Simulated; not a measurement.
Reactions of C6H11BO3, SMILES `CC1=CC(C)=[O+][B-](C)(O)O1`.

Gas-phase electronic energies from the program, PBE0-D4/def2-TZVP geometries. CCSD(T)/CBS is the MP2 limit (def2-TZVPP, def2-QZVPP) plus CCSD(T) − MP2 in def2-TZVPP, frozen cores. This one scheme is used for every species. DFT in def2-TZVPP. For Ge, Se outer-core shells are correlated without core-valence functions, which leaves a few kJ/mol of doubt a bond. Scalar relativity is left out up to krypton. Each species was taken in one conformer, which may not be the lowest.

```csv
reaction,ωB97M-V (kJ/mol),HF/CBS(def2) (kJ/mol),RPA@PBE/def2-TZVPP (kJ/mol),CCSD/CBS(def2) (kJ/mol)
`CC1=CC(C)=[O+][B-](C)(O)O1` + H–F → `CC1=CC(C)=[O+][B-](C)(F)O1` + H₂O,-54,-67,-51,-54
`CC1=CC(C)=[O+][B-](C)(O)O1` + `[CH3][GeH]([NH2])[F]` → `CC1=CC(C)=[O+][B-](C)(F)O1` + `[CH3][GeH]([NH2])[OH]`,-8,-13,-11,-11
`CC1=CC(C)=[O+][B-](C)(O)O1` + CH₄ → `CC1=CC(C)=[O+][B-](C)(C)O1` + H₂O,106,120,101,100
`CC1=CC(C)=[O+][B-](C)(O)O1` + `C[CH2][Al]([OH])[OH]` → `CCB(C)O` + `CC1=CC(C)=[O+][Al-]([OH])([OH])[O]1`,-149,-187,-144,-159
`CC1=CC(C)=[O+][B-](C)(O)O1` + `CCBCF` → `CC1=CC(C)=[O+][B-](O)(F)O1` + `CCBCC`,-187,-206,-184,-194
`CC1=CC(C)=[O+][B-](C)(O)O1` + `[OH][Al]([OH])[SeH]` → `CB(O)[SeH]` + `CC1=CC(C)=[O+][Al-]([OH])([OH])[O]1`,-88,-115,-88,-96
`CC1=CC(C)=[O+][B-](C)(O)O1` + HCl → `CC1=CC(C)=[O+][B-](O)(Cl)O1` + CH₄,-100,-109,-89,-98
`CC1=CC(C)=[O+][B-](C)(O)O1` + `C[Si](C)(O)Cl` → `CC1=CC(C)=[O+][B-](O)(O)O1` + `C[Si](C)(C)Cl`,-6,-8,-3,-4
`CC1=CC(C)=[O+][B-](C)(O)O1` + `[OH][AlH][Cl]` → `CBO` + `CC1=CC(C)=[O+][Al-]([OH])([Cl])[O]1`,-144,-181,-138,-154
`CC1=CC(C)=[O+][B-](C)(O)O1` + `[Cl][GeH]([Cl])[SeH]` → `CC1=CC(C)=[O+][B-](O)(Cl)O1` + `[CH3][GeH]([Cl])[SeH]`,-22,-22,-20,-25
```

**Question.** Give the CCSD(T)/CBS values in the same order. (Estimate.)

**Answer.** The calculation gave: -51, -10, 99, -153, -192, -91, -98, -4, -148, -25 kJ/mol.

Largest T1 diagnostic: 0.016, for `CC1=CC(C)=[O+][B-](O)(O)O1`.

Wall-clock times of runs on species here (2 to 23 atoms): CCSD(T)/def2-QZVPP single point (5 runs), 0.75 s to 3.2 min each on 2 threads; B97M-V/def2-TZVPP single point (26 runs), 0.45 to 24 s each on 2 to 5 threads, plus one NVIDIA H100 GPU for 8 of the runs; PBE0-D4/def2-TZVP relaxation (26 runs), 0.65 s to 7 min each on 2 to 5 threads, plus one NVIDIA H100 GPU for 8 of the runs; PBE0-D4/def2-TZVP vibrational analysis (18 runs), 0.8 s to 6.5 min each on 2 to 4 threads. They ran on various AMD EPYC, Arm Neoverse and Intel Xeon processors (where recorded). Some hosts and some GPUs were shared, and the program was a development build.
